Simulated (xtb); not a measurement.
F4Ti, charge -1, doublet, at a GFN2-xTB geometry (such geometries of metal compounds can be far from the true shape) (the multiplicity is a formal guess), atoms displaced at random by about 0.06 Å a coordinate; GFN2-xTB (xtb).

Starting point, a job that works:

Here is a job for xtb.
```
$ xtb mol.xyz --gfn 2 --chrg -1 --uhf 1 --opt --json

# file mol.xyz
5

Ti    -0.05482572     0.00560520    -0.09835104
F      1.26430000     0.55142526    -1.09606004
F      1.10283692    -0.82172896     1.15306881
F     -1.30888183    -0.54004216    -1.17151842
F     -1.04831703     0.82638791     1.09006030
```

It converges to -21.12470 Eh.

Edit:
```diff
-$ xtb mol.xyz --gfn 2 --chrg -1 --uhf 1 --opt --json
+$ xtb mol.xyz --gfn 3 --chrg -1 --uhf 1 --opt --json
```

### Question
What does the program do after this edit?

### Answer
--gfn 3 names no method. The program accepts it and gives the same energy as the correct input, -21.12470 Eh, so here the slip does no harm.

Edit:
```diff
-$ xtb mol.xyz --gfn 2 --chrg -1 --uhf 1 --opt --json
+$ xtb mol.xyz --gfn 2 --chrg -1 --uhf 1 --opt --cycles 2 --json
```

### Question
Predict the outcome of the edited job.

### Answer
--cycles 2 stops the optimiser early. The run doesn't converge: `*** FAILED TO CONVERGE GEOMETRY OPTIMIZATION IN 2 ITERATIONS ***`.

Edit:
```diff
-$ xtb mol.xyz --gfn 2 --chrg -1 --uhf 1 --opt --json
+$ xtb mol.xyz --gfn 2 --chrg -1 --uhf 1 --opt --solvent --json
```

### Question
What happens when this is run?

### Answer
An option is misspelt. The program ignores the option; the run is otherwise unchanged.
